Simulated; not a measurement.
Input file for Ga2(mu-NH2)2(Cl)4 (Cl4Ga2H4N2), SMILES [NH2][Ga]([Cl])[Cl].[Cl][Ga]([NH2])[Cl] (of the two monomers; the molecule is their bridged dimer), neutral, multiplicity 1, PBE/def2-SVPD. Geometry: B3LYP-D3(BJ)/def2-SVP. The isomer is the one that the SMILES or the coordinates give; other isomers of the formula were not compared. One conformer was computed; it need not be the lowest.

Input:
```yaml
crystal:
  periodic: [false, false, false]
  atoms:
    - {symbol: Ga, position_ang: [0.00000000, 0.00000000, 1.44872944]}
    - {symbol: Ga, position_ang: [0.00000000, -0.00000000, -1.44872945]}
    - {symbol: N, position_ang: [1.37937596, 0.00000000, 0.00000000]}
    - {symbol: H, position_ang: [1.98406307, 0.82484513, -0.00000000]}
    - {symbol: H, position_ang: [1.98406307, -0.82484513, 0.00000000]}
    - {symbol: Cl, position_ang: [0.00000000, -1.89076417, 2.50033844]}
    - {symbol: Cl, position_ang: [0.00000000, 1.89076418, 2.50033843]}
    - {symbol: N, position_ang: [-1.37937596, 0.00000000, 0.00000000]}
    - {symbol: H, position_ang: [-1.98406307, 0.82484513, -0.00000000]}
    - {symbol: H, position_ang: [-1.98406307, -0.82484513, 0.00000000]}
    - {symbol: Cl, position_ang: [0.00000000, -1.89076418, -2.50033842]}
    - {symbol: Cl, position_ang: [0.00000000, 1.89076417, -2.50033843]}
basis:
  gaussian:
    orbitals: def2-SVPD
hamiltonian:
  xc: {name: PBE}
```

Program output:

```
WARN dft: RAYON_NUM_THREADS=2 ignored (pool sized by the plan → 2); use --threads N
Functional definition: PBE
integrals: 0.47 GiB planned
2540 factors; their error is unknown
mean field: 2.04 GiB planned
mean field evaluation 1: about -157815.5996 eV, gradient 9.5e1 eV
mean field evaluation 2: about -157771.5860 eV, gradient 1.7e2 eV
mean field evaluation 4: about -157830.9965 eV, gradient 1.4e1 eV
mean field evaluation 8: about -157831.4362 eV, gradient 4.5e-1 eV
mean field evaluation 16: about -157831.3441 eV, gradient 2.2e-4 eV
mean field -157831.34411968 eV, -5800.1949144706 hartree, gradient 2.1e-5 eV, S^2 0.000000; 0 other end points of the search recorded, 0 dependent functions left out
reference -157831.34418256 eV, -5800.1949167817 hartree; 74, 74 occupied and 182, 182 virtual orbitals, 2540 factors
Total energy: -157831.34418256 eV, -5800.1949167817 hartree
```

The run converged.
